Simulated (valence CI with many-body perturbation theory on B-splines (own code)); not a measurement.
Pa78+: fill in the table

Computed by valence CI with perturbative core correlation (CI+MBPT): three valence electrons over a frozen Dirac-Fock core [Ne], a basis of 11 s, 11 p, 9 d, 7 f, 5 g, 2 h, 1 i functions for each j, with the one-electron correlation potential Σ1, the two-electron term Σ2, the three-electron term Σ3, Breit, model QED; selected CI, second order for the rest (own B-spline code, finite nucleus).

No measured spectrum was set against this ion. As an estimate, large intervals hold to a few tenths of a per cent, small ones and those within an open d or f shell to about a per cent.

| Level | E (Ry) |
| --- | --- |
| (3s^2 3p1/2) J=1/2 | 0.00 |
| (3s 3p1/2^2) J=1/2 | 17.51 |
| (3s^2 3p3/2) J=3/2 | ? |
| (3s 3p1/2 3p3/2) J=3/2 [a] | 87.83 |
| (3s 3p1/2 3p3/2) J=5/2 | ? |
| (3s 3p1/2 3p3/2) J=3/2 [b] | 91.29 |
| (3s 3p1/2 3p3/2) J=1/2 | 92.55 |
| (3s^2 3d3/2) J=3/2 | 96.15 |
| (3s 3p1/2 3d3/2) J=3/2 [a] | 107.70 |
| (3p1/2^2 3p3/2) J=3/2 | ? |
| (3s 3p1/2 3d3/2) J=5/2 | ? |
| (3s^2 3d5/2) J=5/2 | 110.58 |
| (3s 3p1/2 3d3/2) J=1/2 | 112.41 |
| (3s 3p1/2 3d3/2) J=3/2 [b] | 113.49 |
| (3s 3p1/2 3d5/2) J=5/2 [a] | 125.38 |
| (3s 3p1/2 3d5/2) J=7/2 | ? |
| (3s 3p1/2 3d5/2) J=5/2 [b] | 127.83 |
| (3s 3p1/2 3d5/2) J=3/2 | ? |
| (3p1/2^2 3d3/2) J=3/2 | 129.00 |
| (3p1/2^2 3d5/2) J=5/2 | 146.25 |

Levels are named by their leading jj configuration (3d3/2^4 stands for four electrons in 3d with j = 3/2), which in mixed levels can hold well under half, so a name can repeat and another be missing. Letters in brackets count levels of one name in rising energy.

Question: The levels stand in rising order. What does the calculation give for the missing energies?

Answer: (3s^2 3p3/2) J=3/2 73.39; (3s 3p1/2 3p3/2) J=5/2 89.63; (3p1/2^2 3p3/2) J=3/2 109.27; (3s 3p1/2 3d3/2) J=5/2 109.73; (3s 3p1/2 3d5/2) J=7/2 126.88; (3s 3p1/2 3d5/2) J=3/2 128.15.

Run time: the run behind this took 2.7 min of wall time on one thread of AMD EPYC 7R43 (Zen 3). The host was shared with other jobs.
